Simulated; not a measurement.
Harmonic frequencies (cm⁻¹) at PBE0-D4/def2-TZVP from the program: 67, 97, 110, 130, 209, 275, 348, 425, 537, 647, 734, 745, 776, 810, 861, 1156, 1184, 1217, 1480, 1496, 1498, 2167, 2303, 3032, 3102, 3138, 3464.

Each molecule was computed in one conformer, which needn't be the lowest.

(1) Which molecule is it?
A. `C#C[SiH](Cl)OC`
B. `C=C=C(Cl)O[SiH3]`
C. `C[SiH2][Si](F)(F)F`
D. `C[Si](C)(O)Cl`

## Answers

(1) A.

Wall-clock times of runs on species here: PBE0-D4/def2-TZVP vibrational analysis (4 runs), 2.6 to 4.8 min each. They ran on 4 threads of Arm Neoverse V2 (where recorded). Some shared hosts; development build.
